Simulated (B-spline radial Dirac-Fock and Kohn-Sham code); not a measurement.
# Elastic scattering of 300 eV electrons by the free oganesson atom

Method: relativistic (Dirac) partial waves in the static field of the Dirac-Fock atom with Furness-McCarthy exchange, without polarisation or absorption potentials. Computed with an atomic code on a B-spline grid.

Input file task.json (cfg lists n, l and occupation; rrms is the nuclear radius in fm):

```json
{"items": [{
  "Z": 118,
  "q": 0,
  "cfg": [[1, 0, 2], [2, 0, 2], [2, 1, 6], [3, 0, 2], [3, 1, 6], [3, 2, 10], [4, 0, 2], [4, 1, 6], [4, 2, 10], [4, 3, 14], [5, 0, 2], [5, 1, 6], [5, 2, 10], [5, 3, 14], [6, 0, 2], [6, 1, 6], [6, 2, 10], [7, 0, 2], [7, 1, 6]],
  "A": 295,
  "rrms": 6.1352,
  "do": "elastic",
  "energies": [[300, 0]],
  "theta": [0, 1, 2, 3, 5, 7, 10, 15, 20, 25, 30, 40, 50, 60, 70, 80, 90, 100, 110, 120, 130, 140, 150, 160, 170, 180]
}]}
```

Command: `python xray2_run.py task.json out`

| θ (°) | dσ/dΩ (a₀²/sr) | Sherman function |
| --- | --- | --- |
| 0 | 214 | 0.000 |
| 1 | 212 | 0.001 |
| 2 | 205 | 0.002 |
| 3 | 195 | 0.003 |
| 5 | 165 | 0.005 |
| 7 | 131 | 0.008 |
| 10 | 84.0 | 0.015 |
| 15 | 32.9 | 0.030 |
| 20 | 10.3 | 0.049 |
| 25 | 2.20 | 0.020 |
| 30 | 0.641 | -0.378 |
| 40 | 1.80 | -0.153 |
| 50 | 1.03 | -0.044 |
| 60 | 0.0804 | 0.300 |
| 70 | 0.128 | -0.440 |
| 80 | 0.143 | -0.711 |
| 90 | 0.115 | -0.397 |
| 100 | 0.255 | 0.145 |
| 110 | 0.164 | 0.342 |
| 120 | 0.0162 | 0.349 |
| 130 | 0.236 | -0.207 |
| 140 | 0.345 | -0.153 |
| 150 | 0.0431 | -0.377 |
| 160 | 0.309 | 0.049 |
| 170 | 1.59 | 0.011 |
| 180 | 2.40 | 0.000 |

Question: What integrated cross sections go with this distribution?

Answer: The total elastic cross section is 28.2 a₀², the first transport cross section 3.77 a₀² and the second, weighted with (3/2) sin²θ, 4.73 a₀². The mean deflection is ⟨1 − cos θ⟩ = 0.134, and 5.2 % of the collisions scatter beyond 90°.

On this grid of angles the cross section has minima near 30°, 60°, 90°, 120°, 150°, from interference among the few low partial waves with large phase shifts.
